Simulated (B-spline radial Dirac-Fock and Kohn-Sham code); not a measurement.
## X-ray scattering factor of Lr⁷⁵⁺

System: lawrencium as Lr⁷⁵⁺, configuration [Ar] 3d10.

Input file task.json (cfg lists n, l and occupation; rrms is the nuclear radius in fm):

```json
{"items": [{
  "Z": 103,
  "q": 75,
  "cfg": [[1, 0, 2], [2, 0, 2], [2, 1, 6], [3, 0, 2], [3, 1, 6], [3, 2, 10]],
  "A": 266,
  "rrms": 5.9465,
  "do": ["scatter"],
  "s": [0.0, 0.05, 0.1, 0.15, 0.2, 0.25, 0.3, 0.35, 0.4, 0.45, 0.5, 0.6, 0.7, 0.8, 0.9, 1.0, 1.1, 1.2, 1.4, 1.6, 1.8, 2.0, 2.5, 3.0, 3.5, 4.0, 5.0, 6.0],
  "pz": [0, 0.1, 0.14, 0.2, 0.29, 0.41, 0.59, 0.84, 1.2, 1.7, 2.4, 3.4, 4.9, 7.0, 10.0, 14.0, 20.0, 29.0, 41.0, 58.0, 83.0],
  "hv_scatter": [2000, 5000, 8047.8, 20000, 30000, 100000, 200000, 1000000]
}]}
```

Command: `python xray_run.py task.json out`

Calculated with a radial atomic solver, using relativistic Hartree-Fock (Dirac-Fock) wave functions, averaged over the configuration. f₀ is the Fourier transform of the spherical electron density, S the Waller-Hartree incoherent function, and s = sin θ/λ. The electron scattering factor follows from the Mott-Bethe formula f_e = 0.023934 Å⁻¹·(Z − f₀)/s².

```csv
s (Å⁻¹),f₀,S,f_e (Å)
0,28.000,0.000,–
0.05,27.994,0.005,718.077
0.1,27.976,0.020,179.562
0.15,27.947,0.045,79.837
0.2,27.905,0.081,44.933
0.25,27.852,0.126,28.777
0.3,27.788,0.181,20.001
0.35,27.712,0.245,14.710
0.4,27.624,0.320,11.275
0.45,27.526,0.403,8.920
0.5,27.416,0.496,7.236
0.6,27.165,0.708,5.042
0.7,26.871,0.955,3.719
0.8,26.538,1.233,2.859
0.9,26.167,1.541,2.270
1,25.761,1.876,1.849
1.1,25.322,2.235,1.536
1.2,24.854,2.616,1.299
1.4,23.837,3.433,0.967
1.6,22.736,4.304,0.750
1.8,21.574,5.208,0.601
2,20.374,6.127,0.494
2.5,17.354,8.394,0.328
3,14.528,10.495,0.235
3.5,12.084,12.368,0.178
4,10.100,14.010,0.139
5,7.439,16.715,0.091
6,6.021,18.820,0.064
```

f₀ starts at the number of electrons, 28, and has fallen to half at s ≈ 3.11 Å⁻¹. The sum of ⟨r²⟩ over the electrons is 0.3214 bohr². For an ion f_e diverges as s goes to zero, because of the net charge.
